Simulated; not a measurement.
Reactions of CH3BrF2Hf (`[CH3][Hf]([F])([F])[Br]`).

Isolated molecules relaxed with PBE0-D4/def2-TZVP; ΔE leaves out vibrations. CBS: MP2 limit from def2 TZ/QZ plus the TZ coupled-cluster correction, frozen cores. This one scheme is used for every species. DFT in def2-TZVPP. Elements past krypton have def2 core potentials. For Br, Hf outer-core shells are correlated without core-valence functions, which leaves a few kJ/mol of doubt a bond. Scalar relativity is left out up to krypton. Each species was taken in one conformer, which may not be the lowest.

```json
{"reaction": "`[CH3][Hf]([F])([F])[Br]` + `O[SiH2]F` → `[F][Hf]([F])([F])[Br]` + `C[SiH2]O`", "CCSD/CBS(def2) (kJ/mol)": "-54", "PBE0-D4 (kJ/mol)": "-66", "MP2/CBS(def2) (kJ/mol)": "-55"}
{"reaction": "`[CH3][Hf]([F])([F])[Br]` + boron trichloride → `[CH3][Hf]([F])([F])[Cl]` + `ClB(Cl)Br`", "CCSD/CBS(def2) (kJ/mol)": "9", "PBE0-D4 (kJ/mol)": "10", "MP2/CBS(def2) (kJ/mol)": "8"}
{"reaction": "`[CH3][Hf]([F])([F])[Br]` + H–F → `[CH3][Hf]([F])([F])[F]` + HBr", "CCSD/CBS(def2) (kJ/mol)": "-13", "PBE0-D4 (kJ/mol)": "-16", "MP2/CBS(def2) (kJ/mol)": "-5"}
{"reaction": "`[CH3][Hf]([F])([F])[Br]` + HBr → `[F][Hf]([F])([Br])[Br]` + CH₄", "CCSD/CBS(def2) (kJ/mol)": "-199", "PBE0-D4 (kJ/mol)": "-199", "MP2/CBS(def2) (kJ/mol)": "-207"}
{"reaction": "`[CH3][Hf]([F])([F])[Br]` + HCl → `[F][Hf]([F])([Cl])[Br]` + CH₄", "CCSD/CBS(def2) (kJ/mol)": "-197", "PBE0-D4 (kJ/mol)": "-200", "MP2/CBS(def2) (kJ/mol)": "-203"}
{"reaction": "`[CH3][Hf]([F])([F])[Br]` + H₂O → `[CH3][Hf]([OH])([F])[Br]` + H–F", "CCSD/CBS(def2) (kJ/mol)": "39", "PBE0-D4 (kJ/mol)": "44", "MP2/CBS(def2) (kJ/mol)": "35"}
{"reaction": "`[CH3][Hf]([F])([F])[Br]` + `COB(N)Br` → `[F][Hf]([F])([Br])[Br]` + `COB(C)N`", "CCSD/CBS(def2) (kJ/mol)": "-112", "PBE0-D4 (kJ/mol)": "-113", "MP2/CBS(def2) (kJ/mol)": "-112"}
{"reaction": "`[CH3][Hf]([F])([F])[Br]` + CH₄ → `[CH3][Hf]([CH3])([F])[F]` + HBr", "CCSD/CBS(def2) (kJ/mol)": "214", "PBE0-D4 (kJ/mol)": "213", "MP2/CBS(def2) (kJ/mol)": "221"}
{"reaction": "`[CH3][Hf]([F])([F])[Br]` + `[CH3][AlH][SH]` → `[CH3][Hf]([CH3])([F])[F]` + `[SH][AlH][Br]`", "CCSD/CBS(def2) (kJ/mol)": "43", "PBE0-D4 (kJ/mol)": "46", "MP2/CBS(def2) (kJ/mol)": "45"}
{"reaction": "`[CH3][Hf]([F])([F])[Br]` + `C#CCCl` → `[F][Hf]([F])([Cl])[Br]` + `C#CCC`", "CCSD/CBS(def2) (kJ/mol)": "-229", "PBE0-D4 (kJ/mol)": "-228", "MP2/CBS(def2) (kJ/mol)": "-232"}
```

Question: Give the CCSD(T)/CBS values in the same order. (An estimate is asked.)

Answer: the program gave: -56, 9, -12, -199, -198, 39, -112, 214, 44, -228 kJ/mol.

Largest T1 diagnostic: 0.016, for `[CH3][Hf]([F])([F])[F]`.

Wall times of runs on species here (2 to 13 atoms): PBE0-D4/def2-TZVPP single point (23 runs), 0.15 to 7 s each on 2 to 4 threads, plus one NVIDIA H100 GPU for one of the runs; CCSD(T)/def2-TZVPP single point (23 runs), 0.25 s to 4.7 min each on 2 to 4 threads, plus one NVIDIA H100 GPU for 4 of the runs; PBE0-D4/def2-TZVP relaxation (23 runs), 0.65 to 98 s each on 2 to 4 threads, plus one NVIDIA H100 GPU for 3 of the runs; PBE0-D4/def2-TZVP vibrational analysis (22 runs), 0.8 s to 2.4 min each on 2 to 4 threads, plus one NVIDIA H100 GPU for 2 of the runs. They ran on various AMD EPYC, Arm Neoverse and Intel Xeon processors (where recorded). Some hosts and some GPUs were shared with other jobs. The program was a development build.
